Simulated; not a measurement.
`[CH3][AlH][CH2]F` + CH₄ → `C[CH2][AlH][CH3]` + H–F at 400 K and 1 bar (formal exchange of groups at a C–F bond).

Isolated molecules relaxed with PBE0-D4/def2-TZVP; ΔE leaves out vibrations. CCSD(T)/CBS is the MP2 limit (def2-TZVPP, def2-QZVPP) plus CCSD(T) − MP2 in def2-TZVPP, frozen cores. This one scheme is used for every species. One conformer a species, not always the lowest.

| species | CCSD(T)/CBS energy (Eh) | H − E (kJ/mol) | S (J/(mol·K)) |
| --- | --- | --- | --- |
| `[CH3][AlH][CH2]F` | -421.50169 | 217.4 | 378.2 |
| CH₄ | -40.46206 | 131.3 | 197.2 |
| `C[CH2][AlH][CH3]` | -361.58986 | 314.0 | 395.5 |
| H–F | -100.39570 | 36.5 | 182.2 |

H − E and S are ideal-gas, rigid-rotor, harmonic terms from PBE0-D4/def2-TZVP, for one conformer and one mirror image of each species. 1 Eh = 2625.50 kJ/mol, R = 8.31446 J/(mol·K).

Problem. By hand: ΔE, ΔH, ΔS and ΔG.

Solution. ΔE = (-361.58986) + (-100.39570) − (-421.50169) − (-40.46206) = -0.02181 Eh = -57.3 kJ/mol. Δ(H − E) = 314.0 + 36.5 − 217.4 − 131.3 = 1.8, so ΔH = -55.5 kJ/mol. ΔS = 395.5 + 182.2 − 378.2 − 197.2 = 2.3 J/(mol·K). ΔG = -55.5 − 400 × (2.3)/1000 = -56.4 kJ/mol.

Problem. By hand: the equilibrium constant, and the temperature at which ΔG would vanish if ΔH and ΔS stayed fixed.

Solution. log₁₀ K = −ΔG/(RT ln 10) = 7.4. ΔH and −TΔS have one sign here, so there is no such temperature. One of them is within its doubt of zero, so this could turn.

The number of gas molecules stays the same, so ΔS is small and ΔH decides. A doubt of 5 kJ/mol in ΔE shifts log₁₀ K by 0.7 here. Other conformers and mirror images would add mixing entropy, several J/(mol·K) or more a flexible species. Modes under 60 cm⁻¹, often nearly free rotors, make the harmonic entropy too high. These are equilibria of isolated gas molecules and say nothing of rates. Largest T1 diagnostic: 0.010 (customary marks: 0.02 for closed shells, 0.045 for open ones).

Wall-clock times of runs on species here (2 to 13 atoms): PBE0-D4/def2-TZVPP single point (4 runs), 0.15 to 3.3 s each; PBE0-D4/def2-TZVP relaxation (4 runs), 0.76 to 69 s each; MP2/def2-QZVPP single point (2 runs), 16 to 20 s each; PBE0-D4/def2-TZVP vibrational analysis (4 runs), 1.2 s to 2.3 min each. They ran on 2 to 4 threads of Arm Neoverse V2 or Intel Xeon at 2.8 GHz (where recorded). Some hosts were shared with other jobs. The program was a development build.
